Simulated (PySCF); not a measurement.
A side-by-side comparison of computed properties.

First species: C6H6N2S.
SMILES: `C=C/C=C\c1cnsn1`

Second species: 3,5-difluoropyridine, C₅H₃F₂N.
SMILES: `Fc1cncc(F)c1`

Levels: PBE0/pcSseg-1 for dipole moment, HOMO energy, LUMO energy and HOMO–LUMO gap; GFN2-xTB for rotational constant A and rotational constant C. Geometries: GFN2-xTB. All species are isolated and taken at one optimised geometry, non-relativistic unless stated; the electronic structure was computed with PySCF and density fitting.

Dipoles, sizes and rotational constants follow the conformer. The torsions of the flexible species, by atom-mapped SMILES:
- `[CH2:1]=[CH:2]/[CH:3]=[CH:4]\[c:5]1[cH:6][n:7][s:8][n:9]1`: C1–C2–C3–C4 180°, C3–C4–C5–C6 180°

Which has the higher dipole moment?

The first: 1.69 D against 0.88 D, a difference of 0.81 D.

Which has the higher LUMO energy?

The second: -1.34 eV against -2.12 eV, a difference of 0.78 eV.

Which has the higher rotational constant A?

The second: 3.882 GHz against 3.711 GHz, a difference of 0.171 GHz.

Which of the two has the higher rotational constant C, and by how much?

The second: 1.223 GHz against 0.663 GHz, a difference of 0.560 GHz.

Which has the higher HOMO–LUMO gap?

The second: 6.49 eV against 4.52 eV, a difference of 1.97 eV.

Which of the two has the higher HOMO energy, and by how much?

The first: -6.64 eV against -7.83 eV, a difference of 1.19 eV.

On the first: The dipole equals about 5.6 × 10⁻³⁰ C·m (1 D = 3.33564 × 10⁻³⁰ C·m).

On the second: Point group C2v permits a dipole; with 0.88 D the species has a pure rotational spectrum. In atomic units the dipole is 0.35 e·bohr (1 au = 2.5417 D).

Of two timed runs behind this (PBE0/pcSseg-1 NMR shielding; inputs of 11 to 15 atoms), the shorter took 23 s of wall time and the longer 2 min, on one thread of Intel Xeon at 2.5 GHz (where recorded). Some hosts were shared with other jobs, which can slow a run.
